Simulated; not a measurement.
Geometry optimisation, RKS r2SCANh-D4/def2-SVP.

The input (input.yaml):

```yaml
crystal:
  periodic: [false, false, false]
  atoms:
    - { symbol: "N", position_ang: [-0.2834, 1.7813, 0.3909] }
    - { symbol: Sb, position_ang: [1.0326, 0.3149, 0.8646] }
    - { symbol: C, position_ang: [-0.2101, -1.1958, -0.1053] }
    - { symbol: Cl, position_ang: [0.838, -2.6868, -0.2495] }
    - { symbol: H, position_ang: [0.18004, 2.49925, -0.27056] }
    - { symbol: H, position_ang: [-0.53228, 2.3565, 1.25709] }
    - { symbol: H, position_ang: [1.9864, 0.5916, -0.6047] }
    - { symbol: H, position_ang: [-1.0419, -1.372, 0.517] }
    - { symbol: H, position_ang: [-0.4795, -0.8323, -1.0571] }
basis:
  gaussian: { orbitals: def2-SVP }
hamiltonian:
  xc: r2scanh
  dispersion: d4
relax:
  f_tol: 0.015
  max_steps: 40
```

Launched with:

```bash
$ dft run input.yaml --threads 2 --pin off --max-ram 3072MiB --backend cpu --events-out ev --progress --plain --runs-dir out
```

Where does it end, and by what steps?

The forces met the threshold. After 9 steps the energy has fallen by 0.301 eV; H5 moved furthest, 0.39 Å.

```csv
step,energy less start (eV),largest force component (eV/Å),accepted
0,0.0000,3.296,yes
1,-0.2099,1.269,yes
2,-0.2525,1.234,yes
3,-0.2735,0.538,yes
4,-0.2922,0.394,yes
5,-0.2993,0.171,yes
6,-0.3009,0.036,yes
7,-0.3011,0.043,yes
8,-0.3012,0.029,yes
9,-0.3013,0.012,yes
```

```xyz
9
Properties=species:S:1:pos:R:3
N -0.295 1.837 0.490
Sb 1.019 0.322 0.962
C -0.166 -1.174 -0.107
Cl 0.837 -2.627 -0.407
H -0.113 2.278 -0.409
H -0.296 2.569 1.196
H 2.046 0.498 -0.407
H -1.034 -1.470 0.494
H -0.509 -0.775 -1.069
```

Whether the end is a true minimum wasn't checked by a vibrational analysis.

Run time: 58 s on 2 threads of Intel(R) Xeon(R) Platinum 8488C (Sapphire Rapids) (shared host), peak memory 0.26 GiB.
